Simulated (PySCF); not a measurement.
**UHF on Po²⁺ (polonium, charge +2)**

Configuration: [Xe] 4f14 5d10 6s2 6p2, high-spin 3P determinant. All numbers are calculated (PySCF 2.14, a scalar-relativistic core potential, in cc-pVDZ-PP with ECP60MDF (4s3p2d, 23 functions)).

| Quantity | Value |
| --- | --- |
| Total energy | -235.810772 hartree |
| One-electron energy | -396.6503 hartree |
| Hartree (Coulomb) energy | 177.5795 hartree |
| Exchange energy | -16.7400 hartree |
| ⟨S²⟩ | 2.0063 |
| ⟨L²⟩ | 2.014 |
| Sum of ⟨r⟩ | 28.19 bohr |
| Sum of ⟨r²⟩ | 46.36 bohr² |
| Traceless quadrupole moment −½Σ⟨3z² − r²⟩ along its main axis | 2.87 e·bohr² |
| Time after the integrals | 0.06 s of wall time on 1 thread of Neoverse-V2 (shared host) |

| shell | electrons | mean orbital energy (hartree) | spread (hartree) | rms radius, mean of both spins (bohr) |
| --- | --- | --- | --- | --- |
| 5s α | 1 | -7.92112 | 0 | 0.875 |
| 5s β | 1 | -7.90369 | 0 | 0.875 |
| 5p α | 3 | -5.35616 | 0.00914 | 0.990 |
| 5p β | 3 | -5.34190 | 0.02765 | 0.990 |
| 5d α | 5 | -2.24229 | 0.01899 | 1.25 |
| 5d β | 5 | -2.22596 | 0.03294 | 1.25 |
| 6s α | 1 | -1.48793 | 0 | 2.14 |
| 6s β | 1 | -1.31995 | 0 | 2.14 |
| 6p α | 2 | -0.95155 | 0 | 2.66 |

Energies and moments cover only the electrons outside the core potential. Spin-orbit coupling is strong in this species (close to jj coupling), so the high-spin LS determinant is a model state, not a physical level.
